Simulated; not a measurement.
`[GeH3][CH]1CO1` + `BOC[SiH3]` → `BO[CH2][GeH3]` + `[SiH3]C1CO1`  (redistribution)

Computed with an electronic-structure code on PBE0-D4/def2-TZVP structures; ΔE is electronic, products minus reactants. CCSD(T)/CBS is the MP2 limit (def2-TZVPP, def2-QZVPP) plus CCSD(T) − MP2 in def2-TZVPP, frozen cores. DFT in def2-TZVPP. For Ge outer-core shells are correlated without core-valence functions, which leaves a few kJ/mol of doubt a bond. Scalar relativity is left out up to krypton. Each species was taken in one conformer, which may not be the lowest.

Is it downhill or uphill in electronic energy at CCSD(T)/CBS, and by how much? (An estimate is asked.)

The program gave: Nearly level: ΔE = -0.6 kcal/mol.

What do these levels give: PBE0-D4, ωB97X-V, B2PLYP, PBE, PBE0, MP2/def2-TZVPP, SCS-MP2/def2-TZVPP, CCSD/def2-TZVPP, HF/def2-QZVPP, SCS-MP2/def2-QZVPP, HF/CBS(def2), MP2/CBS(def2)? (Estimate.)

The program gave: PBE0-D4 -0.5, ωB97X-V -0.4, B2PLYP -0.6, PBE -0.5, PBE0 -0.5, MP2/def2-TZVPP -0.6, SCS-MP2/def2-TZVPP -0.6, CCSD/def2-TZVPP -0.5, HF/def2-QZVPP -0.5, SCS-MP2/def2-QZVPP -0.6, HF/CBS(def2) -0.5, MP2/CBS(def2) -0.6 kcal/mol.

Largest T1 diagnostic among the species: 0.014.

Wall-clock times of runs on species here (10 to 11 atoms): PBE0-D4/def2-TZVPP single point (4 runs), 1.8 to 3.6 s each; PBE0-D4/def2-TZVP vibrational analysis (2 runs), 2.2 to 2.8 min each. They ran on 2 to 4 threads of Arm Neoverse V1 or Intel Xeon Platinum 8488C (where recorded). Some hosts were shared, and the program was a development build.
